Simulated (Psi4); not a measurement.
Cl2MoO2, charge +1, doublet (typed; the unrestricted solution is spin-contaminated), at a GFN2-xTB geometry of the parent state (such geometries of metal compounds can be far from the true shape) (the multiplicity is a formal guess) (core potentials on Mo).

Input for Psi4:
```
memory 2 GB

molecule {
1 2
  Mo    0.48465740   -0.09009807    0.15996992
  O     1.58129813   -0.62530869   -0.94327488
  O     0.84317706    0.17459744    1.74351668
  Cl   -0.78512742    1.69131697   -0.71922732
  Cl   -1.55319094   -1.25662233   -0.05257686
}

set basis def2-svp
set reference uhf

energy('scf')
print_variables()
```

Question: What <S^2> does Psi4 with HF/def2-SVP give?

Answer: 1.146

Question: What nuclear repulsion energy does HF/def2-SVP give?

Answer: 326.3459 Eh

Question: What number of basis functions does HF/def2-SVP give?

Answer: 95

Question: Predict the total energy from HF/def2-SVP.

Answer: -1135.4767 Eh

These values belong to the state on which the SCF converged, which isn't shown to be the lowest.

Question: Roughly what does it cost on one core?

Answer: around 12 core-seconds (rough).
